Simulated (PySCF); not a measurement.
Predicted microwave data (wB97X-D/def2-SVPD in PySCF (dipole) on a GFN2-xTB geometry, gas phase) for one isomer of C4H8OSi2:

| Item | Value |
| --- | --- |
| Rotational constants | A = 2778, B = 1668, C = 1075 MHz |
| Dipole components | \|μa\| = 0.30 D, \|μb\| = 0.35 D, \|μc\| = 0.14 D |
| Inertial defect | -14.72 u·Å² |
| κ | -0.30 |

Problem. Which candidate fits, each taken in the one conformer that was computed?
A. `[CH:1]#[C:2][C@@H:3]1[CH2:4][SiH2:5][O:6][SiH2:7]1` with C2–C3–C4–Si5 -157°, C3–C4–Si5–O6 23°, C4–Si5–O6–Si7 -6°, Si5–O6–Si7–C3 -10°
B. `[CH2:1]=[C:2]1[SiH2:3][CH:4]=[CH:5][O:6][SiH2:7]1` with C1–C2–Si3–C4 168°, C2–Si3–C4–C5 5°, C4–C5–O6–Si7 6°, C5–O6–Si7–C2 -14°
C. `[SiH3:1][SiH2:2][c:3]1[cH:4][cH:5][cH:6][o:7]1` with Si1–Si2–C3–C4 -115°
D. `[CH2:1]=[C:2]1[CH:3]=[CH:4][O:5][SiH2:6][SiH2:7]1` with C1–C2–C3–C4 175°, C3–C4–O5–Si6 -7°, C4–O5–Si6–Si7 15°, O5–Si6–Si7–C2 -15°

Solution. D. It is C=C1C=CO[SiH2][SiH2]1, an asymmetric top, point group C1. The candidates at the same level (rigid rotor, commonest isotopes):

```
                   SMILES  A (MHz)  B (MHz)  C (MHz)  μa (D)  μb (D)  μc (D)  Δ (u·Å²)  point group                        rotor
C#C[C@@H]1C[SiH2]O[SiH2]1     3434     1325     1015    0.23    0.86    0.28    -30.30           C1               asymmetric top
      [SiH3][SiH2]c1ccco1     4105    957.5    875.8    0.80    0.17    0.46    -73.84           C1  near-prolate asymmetric top
    C=C1[SiH2]C=CO[SiH2]1     2336     1985     1109    0.71    0.04    0.05    -15.38           C1               asymmetric top
    C=C1C=CO[SiH2][SiH2]1     2778     1668     1075    0.30    0.35    0.14    -14.72           C1               asymmetric top
```

`[SiH3][SiH2]c1ccco1` has A 48 % too high; `C#C[C@@H]1C[SiH2]O[SiH2]1` has A 24 % too high; `C=C1[SiH2]C=CO[SiH2]1` has B 19 % too high. No structure here is proved a minimum.

Timing: 4 timed runs behind this (TDDFT wB97X-D/def2-SVPD; inputs of 15 atoms) needed 28 to 45 s of wall time each, on one thread of various AMD EPYC, Arm Neoverse and Intel Xeon processors. The hosts were shared, so the times are rough.
